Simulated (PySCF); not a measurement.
Run record: geometry optimisation, `C=C(Br)N(C)C`.

Computed with PBE0-D3(BJ)/def2-SVP geometry optimisation, gas phase (PySCF 2.14.0). Start geometry: GFN2-xTB. A driver script takes a list of jobs; this job's settings line and coordinates (Å) are shown.

Input:
```
{"job": {"xc": "PBE0", "basis": "def2-SVP", "d3": "d3bj", "grid": 1, "maxiter": 30, "shake": 0.01, "kind": "geom"}, "charge": 0, "multiplicity": 1}
C      2.050950     0.117870    -0.282600
C      0.940210    -0.609900    -0.126930
Br     1.138650    -2.525290    -0.252000
N     -0.277180    -0.211450     0.255020
C     -1.475690    -0.740160    -0.435540
C     -0.464430     1.149260     0.724360
H      1.991810     1.214910    -0.270610
H      3.009600    -0.292670    -0.460860
H     -1.331530    -1.777490    -0.651790
H     -1.684310    -0.182900    -1.339980
H     -2.345230    -0.651180     0.243830
H     -0.448220     1.878750    -0.083030
H      0.316050     1.389570     1.411710
H     -1.427830     1.225610     1.260660
```

Output:
```
step   0  E = -2785.10257595  max force = 0.050557
step   1  E = -2785.10752590  max force = 0.007973
step   2  E = -2785.10773023  max force = 0.002658
step   3  E = -2785.10769664  max force = 0.003328
step   4  E = -2785.10778982  max force = 0.001494
step   5  E = -2785.10779378  max force = 0.000916
step   6  E = -2785.10781142  max force = 0.000390
step   7  E = -2785.10781894  max force = 0.000293
optimisation converged
```

Energies in Eh; «max force» is the largest Cartesian gradient component in Eh/bohr.

Give the first gradient maximum in eV/Å.

With 1 Eh/bohr = 51.422 eV/Å, 2.600 eV/Å.

In short: final energy -2785.10782 Eh after 7 steps; dipole 2.29 D.

The run took 49 s of wall time on one thread of an Intel Xeon 6975P-C, shared host with 32 logical CPUs at a one-minute load of 7.8, and the process peaked at 0.57 GiB of memory.
Labels such as C1 count atoms from 1, the log's own numbers from 0.
